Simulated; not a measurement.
Reactions of Ge$_{2}$H$_{6}$O, SMILES `[GeH3][O][GeH3]`.

Program: an electronic-structure code. Geometries: PBE0-D4/def2-TZVP. ΔE: electronic, gas phase. CCSD(T)/CBS is the MP2 limit (def2-TZVPP, def2-QZVPP) plus CCSD(T) − MP2 in def2-TZVPP, frozen cores. This one scheme is used for every species. For Ge outer-core shells are correlated without core-valence functions, which leaves a few kJ/mol of doubt a bond. Scalar relativity is left out up to krypton. One conformer a species, not always the lowest.

Q: Order these by ΔE at CCSD(T)/CBS, lowest first. (Best estimate.)
A. `[GeH3][O][GeH3]` + `CCCl` → `C[CH](Cl)[GeH3]` + `[OH][GeH3]`
B. `[GeH3][O][GeH3]` + `[SiH3][GeH2][GeH2][GeH3]` → `[GeH3][GeH2][GeH2][GeH3]` + `[SiH3][O][GeH3]`
C. `[GeH3][O][GeH3]` + `C1[SiH2]S1` → `[GeH3][SiH]1CS1` + `[OH][GeH3]`
D. `[GeH3][O][GeH3]` + `CCBO` → `O[BH][GeH3]` + `CC[O][GeH3]`
E. `[GeH3][O][GeH3]` + `C=C(C)C=O` → `C=[C]([GeH3])C=O` + `C[O][GeH3]`
F. `[GeH3][O][GeH3]` + `N=C=O` → `O=C=[N][GeH3]` + `[OH][GeH3]`
G. `[GeH3][O][GeH3]` + `O=CCC=O` → `O=C[CH2][GeH3]` + `O=C[O][GeH3]`

A: B (-85.4 kJ/mol), G (-29.9 kJ/mol), F (-10.1 kJ/mol), C (+6.5 kJ/mol), A (+51.1 kJ/mol), E (+109.8 kJ/mol), D (+120.0 kJ/mol).

Largest T1 diagnostic: 0.018, for `N=C=O`.

Wall-clock times of runs on species here: PBE0-D4/def2-TZVP vibrational analysis (16 runs), 11 s to 5.7 min each. They ran on 2 to 4 threads of various AMD EPYC, Arm Neoverse and Intel Xeon processors (where recorded), plus one NVIDIA H100 GPU for 2 of the runs. Some shared hosts and GPUs; development build.
